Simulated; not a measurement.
Problem. Lv, 116 electrons, occupied as [Rn] 5f14 6d10 7s1.75 7p4 7d0.25 (fractional occupations, a model configuration). All-electron calculation, Dirac Kohn-Sham, LDA (Slater exchange, VWN5 correlation), spin-unpolarised, spherical densities, finite nucleus; open shells fill j = l - 1/2 first; Fermi nuclear charge, rms radius 6.12 fm (estimated from 0.836 A^(1/3) + 0.57 fm). Program: a radial shooting solver on a logarithmic mesh with Libxc functionals. Some entries of the table are withheld. Estimate them.

orbital  occ.  eigenvalue (eV)  <r> (bohr)  <r^2> (bohr^2)
1s1/2       2        -210830.3    0.009161       0.0001240
2s1/2       2        -43620.14     0.03751        0.001746
2p1/2       2        -42704.61     0.02865        0.001096
2p3/2       4        -29401.52     0.04281        0.002242
3s1/2       2        -11793.19      0.1001         0.01166
3p1/2       2        -11303.98     0.09195         0.01006
3p3/2       4        -8067.303      0.1172         0.01604
3d3/2       4        -7258.661     0.09965         0.01168
3d5/2       6        -6732.305      0.1063         0.01317
4s1/2       2        -3435.572      0.2149         0.05242
4p1/2       2        -3186.574      0.2097         0.05038
4p3/2       4        -2253.099      0.2554         0.07420
4d3/2       4        -1856.663         (1)         0.06992
4d5/2       6        -1712.261         (2)         0.07653
4f5/2       6        -1193.140      0.2369         0.06466
4f7/2       8        -1150.138      0.2424         0.06752
5s1/2       2        -930.1758      0.4223          0.1998
5p1/2       2        -815.1169         (3)          0.2051
5p3/2       4        -539.5748         (4)          0.2975
5d3/2       4        -369.7933      0.5397          0.3299
5d5/2       6        -331.8907      0.5648          0.3611
6s1/2       2        -189.5534      0.8445          0.7938
6p1/2       2        -145.4936      0.8899          0.8846
5f5/2       6              (5)      0.6348          0.4657
5f7/2       8              (6)      0.6497          0.4878
6p3/2       4         -82.4987       1.108           1.371
6d3/2       4         -30.1212       1.361           2.106
6d5/2       6         -24.5110       1.455           2.416
7s1/2    1.75         -22.0551       1.973           4.363
7p1/2       2         -11.5935       2.337           6.205
7p3/2       2          -5.0977       3.294           12.44
7d3/2    0.25          -0.2783       18.97           413.3
7d5/2       0          -0.2737       19.45           430.1

Solution. 
(1) 4d3/2 <r> (bohr): 0.2463
(2) 4d5/2 <r> (bohr): 0.2581
(3) 5p1/2 <r> (bohr): 0.4268
(4) 5p3/2 <r> (bohr): 0.5147
(5) 5f5/2 eigenvalue (eV): -129.1179
(6) 5f7/2 eigenvalue (eV): -120.5719

Cost: the run behind this took 0.24 s on one thread (processor not recorded).
